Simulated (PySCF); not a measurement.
Isomers of C8H7F, one GFN2-xTB conformer each. Single-point energies are computed at PBE0/pcSseg-1 (PySCF, gas phase, no added dispersion term), electronic only.

| SMILES | GFN2-xTB relative energy (kJ/mol) |
| --- | --- |
| C#C/C(F)=C/C=C\C=C | 225.2 |
| C=C1C=C/C1=C\C=C/F | 185.8 |
| C#CC#C/C(C)=C(\C)F | 210.1 |
| C#C/C(F)=C/C=C/C=C | 218.4 |
| F[C@@]12[C@H]3C=C[C@@H]1[C@@H]2C=C3 | 0.6 |
| C=C(F)C#CC#CCC | 221.4 |
| F[C@@]12C=C[C@H]3C=C[C@@H]1[C@H]32 | 0.0 |
| C=CC1=CC(=C)/C1=C/F | 182.6 |
| C=C1C=C/C1=C/C=C\F | 187.4 |

Conformers: `[CH:1]#[C:2]/[C:3]([F:4])=[CH:5]/[CH:6]=[CH:7]\[CH:8]=[CH2:9]` with C3–C5–C6–C7 180°, C6–C7–C8–C9 180°; `[CH2:1]=[C:2]1[CH:3]=[CH:4]/[C:5]1=[CH:6]\[CH:7]=[CH:8]/[F:9]` with C5–C6–C7–C8 180°; `[CH:1]#[C:2]/[C:3]([F:4])=[CH:5]/[CH:6]=[CH:7]/[CH:8]=[CH2:9]` with C3–C5–C6–C7 180°, C6–C7–C8–C9 180°; `[F:1][C@@:2]12[C@H:3]3[CH:4]=[CH:5][C@@H:6]1[C@@H:7]2[CH:8]=[CH:9]3` with F1–C2–C3–C4 130°, C2–C3–C4–C5 14°, C4–C5–C6–C7 56°, C5–C6–C7–C8 0°; `[F:1][C@@:2]12[CH:3]=[CH:4][C@H:5]3[CH:6]=[CH:7][C@@H:8]1[C@@H:9]23` with F1–C2–C3–C4 -153°, C3–C4–C5–C6 -91°, C4–C5–C6–C7 91°, C6–C7–C8–C9 7°; `[CH2:1]=[CH:2][C:3]1=[CH:4][C:5](=[CH2:6])/[C:7]1=[CH:8]/[F:9]` with C1–C2–C3–C4 180°; `[CH2:1]=[C:2]1[CH:3]=[CH:4]/[C:5]1=[CH:6]/[CH:7]=[CH:8]\[F:9]` with C5–C6–C7–C8 180°.

Task: What does PBE0/pcSseg-1 give for the same structures?

Result: 
```tsv
SMILES	PBE0/pcSseg-1 E (Eh)	PBE0/pcSseg-1 (kJ/mol)	GFN2-xTB (kJ/mol)	point group
F[C@@]12[C@H]3C=C[C@@H]1[C@@H]2C=C3	-408.30919	0.0	0.6	Cs
F[C@@]12C=C[C@H]3C=C[C@@H]1[C@H]32	-408.30858	1.6	0.0	C1
C=C1C=C/C1=C\C=C/F	-408.27128	99.5	185.8	Cs
C=C1C=C/C1=C/C=C\F	-408.27053	101.5	187.4	Cs
C=CC1=CC(=C)/C1=C/F	-408.27050	101.6	182.6	Cs
C#C/C(F)=C/C=C/C=C	-408.25994	129.3	218.4	Cs
C#C/C(F)=C/C=C\C=C	-408.25733	136.2	225.2	Cs
C#CC#C/C(C)=C(\C)F	-408.24990	155.7	210.1	Cs
C=C(F)C#CC#CCC	-408.24314	173.4	221.4	Cs
```

GFN2-xTB puts F[C@@]12C=C[C@H]3C=C[C@@H]1[C@H]32 lowest instead; measured from each level's own lowest isomer, the values differ by up to 89.1 kJ/mol (C#C/C(F)=C/C=C/C=C: 218.4 against 129.3). As drawn, the lowest has a three-membered ring, which the highest lacks; the highest has a C≡C bond, which the lowest lacks. Neighbours about 10 kJ/mol apart or less (F[C@@]12[C@H]3C=C[C@@H]1[C@@H]2C=C3 and F[C@@]12C=C[C@H]3C=C[C@@H]1[C@H]32; C=C1C=C/C1=C\C=C/F and C=C1C=C/C1=C/C=C\F; C=C1C=C/C1=C/C=C\F and C=CC1=CC(=C)/C1=C/F; C#C/C(F)=C/C=C/C=C and C#C/C(F)=C/C=C\C=C) can change places with a better method, another conformer or zero-point energy. C=C1C=C/C1=C\C=C/F and C=C1C=C/C1=C/C=C\F are stereoisomers, 2.0 kJ/mol apart in the conformers taken. C#C/C(F)=C/C=C/C=C and C#C/C(F)=C/C=C\C=C are stereoisomers, 6.9 kJ/mol apart in the conformers taken.

Task: Which frontier levels, dipoles and rotational constants go with these structures?

Result: 
| SMILES | HOMO (eV, PBE0/pcSseg-1) | LUMO (eV) | dipole (D) | A, B, C (MHz) |
| --- | --- | --- | --- | --- |
| F[C@@]12[C@H]3C=C[C@@H]1[C@@H]2C=C3 | -6.68 | -0.11 | 1.60 | 2531, 2047, 1797 |
| F[C@@]12C=C[C@H]3C=C[C@@H]1[C@H]32 | -6.73 | -0.24 | 1.71 | 3191, 1896, 1527 |
| C=C1C=C/C1=C\C=C/F | -6.25 | -1.30 | 1.88 | 4105, 792.3, 664.1 |
| C=C1C=C/C1=C/C=C\F | -6.22 | -1.32 | 1.29 | 4096, 823.6, 685.7 |
| C=CC1=CC(=C)/C1=C/F | -6.41 | -1.66 | 1.07 | 2317, 1445, 889.9 |
| C#C/C(F)=C/C=C/C=C | -6.21 | -2.01 | 1.61 | 6359, 568.4, 521.8 |
| C#C/C(F)=C/C=C\C=C | -6.25 | -1.99 | 1.73 | 4139, 664.6, 572.7 |
| C#CC#C/C(C)=C(\C)F | -6.56 | -1.27 | 0.66 | 3667, 743.0, 622.6 |
| C=C(F)C#CC#CCC | -6.79 | -1.53 | 3.01 | 7047, 451.6, 426.7 |

Task: As an exercise, what shares would exp(−E/RT) give at 1000 K from these electronic energies alone (no entropy, no degeneracies)?

Result: RT = 8.314 kJ/mol: F[C@@]12[C@H]3C=C[C@@H]1[C@@H]2C=C3 54.8 %, F[C@@]12C=C[C@H]3C=C[C@@H]1[C@H]32 45.2 %, C=C1C=C/C1=C\C=C/F under 0.1 %, C=C1C=C/C1=C/C=C\F under 0.1 %, C=CC1=CC(=C)/C1=C/F under 0.1 %, C#C/C(F)=C/C=C/C=C under 0.1 %, C#C/C(F)=C/C=C\C=C under 0.1 %, C#CC#C/C(C)=C(\C)F under 0.1 %, C=C(F)C#CC#CCC under 0.1 %.

Time and hardware: 9 timed runs behind this (PBE0/pcSseg-1 NMR shielding; inputs of 16 atoms) took 25 to 92 s of wall time each (median 31 s), on one thread of Arm Neoverse V1 or Arm Neoverse V2 (where recorded). Some hosts were shared, so the times are rough.
